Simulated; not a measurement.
Reactions of `S[SiH](Cl)Cl`.

Gas-phase electronic energies from the program, PBE0-D4/def2-TZVP geometries. CBS: MP2 limit from def2 TZ/QZ plus the TZ coupled-cluster correction, frozen cores. This one scheme is used for every species, atoms too. Functionals use def2-TZVPP. Open shells (•) are unrestricted, without spin–orbit coupling. Spin–orbit coupling would lower the free atoms: a little for Cl. Bonds to Ge are less sure, by a few kJ/mol each and by 10 to 20 or more in all where they break to atoms, as the def2 sets lack core-valence functions. Scalar relativity is left out up to krypton. One conformer a species, not always the lowest.

| reaction | r2SCAN-D4 (kJ/mol) | PBE0-D4 (kJ/mol) | CCSD(T)/CBS(def2) (kJ/mol) |
| --- | --- | --- | --- |
| `S[SiH](Cl)Cl` + NH₃ → `N[SiH](S)Cl` + HCl | 31 | 31 | 30 |
| `S[SiH](Cl)Cl` + `[CH3]`• → `S[Si](Cl)Cl`• + CH₄ | -79 | -85 | -71 |
| `S[SiH](Cl)Cl` + Cl• → `S[Si](Cl)Cl`• + HCl | -71 | -65 | -49 |
| `S[SiH](Cl)Cl` + `[OH]`• → `S[Si](Cl)Cl`• + H₂O | -133 | -133 | -128 |
| `S[SiH](Cl)Cl` + `O[SiH2]O` → `O[SiH2]O[SiH](Cl)Cl` + H₂S | -66 | -59 | -69 |
| `S[SiH](Cl)Cl` + `[OH][GeH3]` → `Cl[SiH](Cl)[O][GeH3]` + H₂S | -71 | -65 | -76 |
| `S[SiH](Cl)Cl` + `CC` → `CC[SiH](Cl)Cl` + H₂S | 57 | 55 | 53 |
| `S[SiH](Cl)Cl` + `OC(F)(F)F` → `FC(F)(F)O[SiH](Cl)Cl` + H₂S | -30 | -21 | -32 |

Largest T1 diagnostic: 0.013, for `S[Si](Cl)Cl`•.

Wall-clock times of runs on species here (2 to 11 atoms): PBE0-D4/def2-TZVPP single point (18 runs), 0.2 to 13 s each on 2 to 4 threads, plus one NVIDIA H100 GPU for 2 of the runs; PBE0-D4/def2-TZVP vibrational analysis (15 runs), 0.8 s to 2.5 min each on 2 to 4 threads. They ran on various AMD EPYC, Arm Neoverse and Intel Xeon processors (where recorded). Some hosts and some GPUs were shared, and the program was a development build.
